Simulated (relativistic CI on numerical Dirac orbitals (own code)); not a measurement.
## Electric-dipole lines of Mt¹⁰⁺

These numbers are calculated, not measured: Dirac-Coulomb-Breit CI, KLI orbitals optimised for each configuration, QED by a radiative potential, unscaled Slater integrals (own radial code, finite nucleus).

CI space (outside the closed core [Xe] 4f14 5d10): 5f¹³6s²6p⁶, 5f¹⁴6s²6p⁵, 5f¹³6s²6p⁵6d, 5f¹⁴6s6p⁶, 5f¹³6s²6p⁵6f, 5f¹²6s²6p⁶6d, 5f¹³6s6p⁶6d, 5f¹³6s²6p⁵7s, 5f¹²6s²6p⁶5g, 5f¹²6s²6p⁶7s, 5f¹³6s²6p⁵6g, 5f¹³6s²6p⁵7p, 5f¹²6s²6p⁶7p, 5f¹³6s6p⁶6f, 5f¹³6s²6p⁵7d, 5f¹¹6s²6p⁶6d7p, 5f¹²6s²6p⁶7d, 5f¹³6s²6p⁵8s, 5f¹³6s²6p⁵5g, 5f¹⁴6p⁶6d. Double excitations out of closed p, d and f shells are left out; levels of such configurations are missing from the list, as are those of other unlisted configurations, and high levels can miss mixing partners.

| λ vac (Å) | Lower | Upper | A (s⁻¹) | E lower (eV) | E upper (eV) |
| --- | --- | --- | --- | --- | --- |
| 135.09 | 5f¹³6s²6p⁶ ²F°7/2 [2] | 5f¹³6s²6p⁵6d ²F5/2 [271] | 1.06e+11 | 13.167 | 104.943 |
| 135.46 | 5f¹³6s²6p⁶ ²F°7/2 [2] | 5f¹³6s²6p⁵6d ²F7/2 [267] | 1.59e+11 | 13.167 | 104.697 |
| 135.84 | 5f¹³6s²6p⁶ ²F°5/2 [3] | 5f¹³6s²6p⁵6d ²F5/2 [306] | 3.80e+11 | 18.036 | 109.310 |
| 135.88 | 5f¹³6s²6p⁶ ²F°7/2 [2] | 5f¹³6s²6p⁵6d ²F5/2 [264] | 1.23e+11 | 13.167 | 104.414 |
| 136.17 | 5f¹³6s²6p⁶ ²F°7/2 [2] | 5f¹³6s²6p⁵6d ⁴D7/2 [261] | 2.12e+11 | 13.167 | 104.218 |
| 136.54 | 5f¹³6s²6p⁶ ²F°5/2 [3] | 5f¹³6s²6p⁵6d ²G7/2 [300] | 2.14e+11 | 18.036 | 108.841 |
| 136.59 | 5f¹³6s²6p⁶ ²F°5/2 [3] | 5f¹³6s²6p⁵6d ²D3/2 [299] | 4.36e+11 | 18.036 | 108.805 |
| 136.83 | 5f¹³6s²6p⁶ ²F°7/2 [2] | 5f¹³6s²6p⁵6d ²G9/2 [256] | 3.69e+11 | 13.167 | 103.781 |
| 137.43 | 5f¹³6s²6p⁶ ²F°5/2 [3] | 5f¹³6s²6p⁵6d ⁴H7/2 [294] | 2.12e+11 | 18.036 | 108.255 |
| 137.51 | 5f¹³6s²6p⁶ ²F°7/2 [2] | 5f¹³6s²6p⁵6d ²D5/2 [253] | 2.64e+11 | 13.167 | 103.333 |
| 160.08 | 5f¹⁴6s²6p⁵ ²P°3/2 [1] | 5f¹⁴6s6p⁶ ²S1/2 [89] | 2.04e+11 | 0.000 | 77.450 |
| 172.75 | 5f¹³6s²6p⁶ ²F°7/2 [2] | 5f¹²6s²6p⁶6d ²D5/2 [163] | 1.33e+11 | 13.167 | 84.936 |
| 173.08 | 5f¹³6s²6p⁶ ²F°5/2 [3] | 5f¹²6s²6p⁶6d ²D3/2 [195] | 1.54e+11 | 18.036 | 89.672 |
| 174.39 | 5f¹³6s²6p⁶ ²F°7/2 [2] | 5f¹²6s²6p⁶6d ²G9/2 [151] | 3.50e+10 | 13.167 | 84.265 |
| 174.51 | 5f¹³6s²6p⁶ ²F°5/2 [3] | 5f¹²6s²6p⁶6d ²G7/2 [192] | 7.62e+10 | 18.036 | 89.082 |
| 175.40 | 5f¹³6s²6p⁶ ²F°7/2 [2] | 5f¹²6s²6p⁶6d ²G9/2 [145] | 1.02e+11 | 13.167 | 83.851 |
| 175.41 | 5f¹³6s²6p⁶ ²F°5/2 [3] | 5f¹²6s²6p⁶6d ²F5/2 [189] | 2.41e+11 | 18.036 | 88.718 |
| 176.42 | 5f¹³6s²6p⁶ ²F°7/2 [2] | 5f¹²6s²6p⁶6d ²F7/2 [140] | 2.06e+11 | 13.167 | 83.445 |
| 176.68 | 5f¹³6s²6p⁶ ²F°5/2 [3] | 5f¹²6s²6p⁶6d ²G7/2 [182] | 9.28e+10 | 18.036 | 88.211 |
| 188.24 | 5f¹³6s²6p⁶ ²F°7/2 [2] | 5f¹³6s²6p⁵7s ²G9/2 [104] | 3.26e+10 | 13.167 | 79.032 |
| 223.08 | 5f¹³6s²6p⁶ ²F°5/2 [3] | 5f¹³6s²6p⁵6d ²D3/2 [77] | 1.08e+11 | 18.036 | 73.615 |
| 231.48 | 5f¹³6s²6p⁵6d ⁴D7/2 [5] | 5f¹³6s²6p⁵6f ⁴F°7/2 [309] | 4.39e+10 | 56.160 | 109.723 |
| 232.85 | 5f¹³6s²6p⁵6d ²I13/2 [13] | 5f¹³6s²6p⁵6f ²I°13/2 [349] | 3.30e+10 | 58.667 | 111.913 |
| 233.44 | 5f¹³6s²6p⁵6d ²G7/2 [6] | 5f¹³6s²6p⁵6f ²G°7/2 [322] | 3.45e+10 | 57.433 | 110.545 |
| 234.29 | 5f¹³6s²6p⁵6d ⁴D7/2 [5] | 5f¹³6s²6p⁵6f ⁴P°5/2 [305] | 8.25e+10 | 56.160 | 109.080 |
| 235.64 | 5f¹³6s²6p⁵6d ⁴P5/2 [7] | 5f¹³6s²6p⁵6f ⁴P°5/2 [316] | 5.34e+10 | 57.480 | 110.096 |
| 235.70 | 5f¹³6s²6p⁵6d ⁴G9/2 [8] | 5f¹³6s²6p⁵6f ⁴H°11/2 [318] | 7.31e+10 | 57.653 | 110.256 |
| 236.96 | 5f¹³6s²6p⁵6d ²G7/2 [6] | 5f¹³6s²6p⁵6f ²H°9/2 [310] | 3.85e+10 | 57.433 | 109.756 |
| 237.00 | 5f¹³6s²6p⁵6d ²H11/2 [11] | 5f¹³6s²6p⁵6f ⁴I°13/2 [328] | 9.37e+10 | 58.464 | 110.780 |
| 237.07 | 5f¹³6s²6p⁵6d ⁴H9/2 [34] | 5f¹³6s²6p⁵6f ⁴I°11/2 [381] | 9.55e+10 | 62.973 | 115.272 |
| 237.20 | 5f¹³6s²6p⁵6d ⁴F9/2 [15] | 5f¹³6s²6p⁵6f ⁴G°11/2 [346] | 4.07e+10 | 59.413 | 111.683 |
| 237.96 | 5f¹³6s²6p⁵6d ⁴G9/2 [8] | 5f¹³6s²6p⁵6f ²H°9/2 [310] | 3.27e+10 | 57.653 | 109.756 |
| 238.48 | 5f¹³6s²6p⁵6d ²I13/2 [13] | 5f¹³6s²6p⁵6f ²K°15/2 [324] | 1.00e+11 | 58.667 | 110.655 |
| 238.71 | 5f¹³6s²6p⁵6d ²G9/2 [14] | 5f¹³6s²6p⁵6f ⁴G°11/2 [330] | 7.85e+10 | 59.041 | 110.980 |
| 238.94 | 5f¹³6s²6p⁵6d ⁴G11/2 [17] | 5f¹³6s²6p⁵6f ²I°13/2 [349] | 6.00e+10 | 60.023 | 111.913 |
| 250.30 | 5f¹³6s²6p⁵6d ⁴I15/2 [19] | 5f¹³6s²6p⁵6f ⁴K°17/2 [325] | 1.08e+11 | 61.179 | 110.714 |
| 252.15 | 5f¹³6s²6p⁵6d ⁴F9/2 [26] | 5f¹³6s²6p⁵6f ²H°11/2 [338] | 7.29e+10 | 61.995 | 111.166 |
| 252.43 | 5f¹³6s²6p⁵6d ⁴H13/2 [23] | 5f¹³6s²6p⁵6f ⁴I°15/2 [331] | 9.30e+10 | 61.867 | 110.985 |
| 253.51 | 5f¹³6s²6p⁵6d ⁴G11/2 [28] | 5f¹³6s²6p⁵6f ²I°13/2 [334] | 4.60e+10 | 62.097 | 111.004 |
| 253.58 | 5f¹³6s²6p⁵6d ²H11/2 [57] | 5f¹³6s²6p⁵6f ⁴I°13/2 [387] | 9.38e+10 | 66.674 | 115.567 |
| 258.40 | 5f¹³6s²6p⁵6d ⁴H13/2 [41] | 5f¹³6s²6p⁵6f ⁴I°15/2 [351] | 8.18e+10 | 64.266 | 112.247 |
| 259.29 | 5f¹³6s²6p⁵6d ²H11/2 [44] | 5f¹³6s²6p⁵6f ⁴H°13/2 [358] | 6.69e+10 | 64.898 | 112.714 |
| 297.34 | 5f¹³6s²6p⁵6d ⁴I15/2 [19] | 5f¹³6s²6p⁵7p ⁴H°13/2 [243] | 2.49e+10 | 61.179 | 102.876 |
| 372.78 | 5f¹³6s²6p⁵6d ²I13/2 [13] | 5f¹³6s²6p⁵7p ²H°11/2 [205] | 1.72e+10 | 58.667 | 91.926 |
| 376.78 | 5f¹³6s²6p⁵6d ²H11/2 [11] | 5f¹³6s²6p⁵7p ²G°9/2 [200] | 1.57e+10 | 58.464 | 91.371 |

Terms are leading LS components. Brackets give the number of a level in order of energy, since labels repeat. The list gives strong lines, with weight on those to low levels, without lines whose two gauges differ by over a factor of 2.5, among the lowest 400 of 3602 levels, so that lines to higher ones, which can be the strongest, are missing. Levels whose partners in the same complex of configurations lie outside the list can be far off, and so can their lines. Rates are taken at the computed energies, electric ones in the length gauge.

At this charge transitions that keep the count of f electrons are usually good to a few per cent. Levels and lines within the n = 5 or 6 shells can be off by up to 10 % or somewhat more, and those that change n by about 2 %, since core polarisation is missing. Levels that differ in their count of f electrons can be misplaced by several ten thousand cm⁻¹, since the correlation energy of f electrons is missing or only estimated; rates across such gaps can be off by orders of magnitude. The computed lowest level isn't the tabulated ground level, which NIST ASD gives as 5f13 2F°7/2; for such ions that label comes from theory and may be the wrong one.

LS names give the leading component of a level, which can be under half, so a name can repeat, a term be missing and a line seem to break the LS rules.

The calculation behind this took 8.1 s of wall time on one thread of Intel Xeon Platinum 8375C (Ice Lake). The host was shared, so the time is rough.
